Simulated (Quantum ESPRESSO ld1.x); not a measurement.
Problem. The californium ion Cf2+, configuration [Rn] 5f10. All-electron calculation, scalar-relativistic Kohn-Sham, LDA (Slater exchange, Perdew-Zunger correlation), spin-unpolarised, spherical densities, point nucleus. Program: ld1.x of Quantum ESPRESSO 7.5. Some entries of the table are withheld. Estimate them.

orbital,occ.,eigenvalue (hartree),r(max) (bohr)
1s,2,-4988.78,(1)
2s,2,-956.502,0.044
2p,6,-774.526,0.038
3s,2,-246.652,0.124
3p,6,-196.943,(2)
3d,10,(3),0.105
4s,2,-65.4427,(4)
4p,6,-49.2676,0.298
4d,10,-34.5531,0.301
4f,14,-19.4709,0.259
5s,2,-15.3252,0.562
5p,6,-10.1610,0.628
5d,10,-5.17445,0.703
6s,2,-2.61116,1.18
6p,6,-1.42412,(5)
5f,10,-0.68306,0.872
7s,0,-0.56993,(6)
6d,0,-0.49039,2.15

Solution. 
(1) 1s r(max) (bohr): 0.0072
(2) 3p r(max) (bohr): 0.129
(3) 3d eigenvalue (hartree): -158.261
(4) 4s r(max) (bohr): 0.276
(5) 6p r(max) (bohr): 1.44
(6) 7s r(max) (bohr): 2.92

Run time: the calculation behind this took 1.9 s (wall time) on one thread (processor not recorded).
